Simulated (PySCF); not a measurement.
Mean harmonic wavenumber (cm⁻¹) of eight silicon and germanium compounds: PBE-D3(BJ) beside PBE0-D3(BJ), computed with PySCF for isolated molecules in the bases named; differences from unrounded values. The eight are the first of their class met in an unordered collection, after screening for sound electronic states; none was chosen by its value. Each level has its own optimised geometry.

```csv
molecule,basis,PBE0-D3(BJ),PBE-D3(BJ),difference
"BGeH₆NO₂, SMILES OB(O)[NH][GeH3]",def2-SVP,1215,1169,-47
"C2H10OSi3, SMILES O[C@@H]1C[Si@H]([SiH3])[SiH2]1",def2-SVP,1159,1117,-42
"C₂H₄N₂OSi, SMILES C(#N)/N=C/O[SiH3]",def2-SVP,1114,1069,-45
"CH5FO2Si2, SMILES [SiH3][Si@H](F)C(=O)O",def2-SVP,998,957,-41
"F₃GeHO, SMILES [OH][Ge]([F])([F])[F]",def2-SVP,766,732,-34
"C3H12OSi2, SMILES CCCO[SiH2][SiH3]",def2-SVP,1292,1249,-43
"CH₈FNSi₂, SMILES N[SiH2]C[SiH2]F",def2-SVP,1205,1167,-38
"H7NO2Si2, SMILES O([Si@@H](O)N)[SiH3]",def2-SVP,1171,1130,-40
```

PBE-D3(BJ) lies below PBE0-D3(BJ) in 8 and above it in 0 of the eight; the mean signed difference is -41 and the largest -47 cm⁻¹.
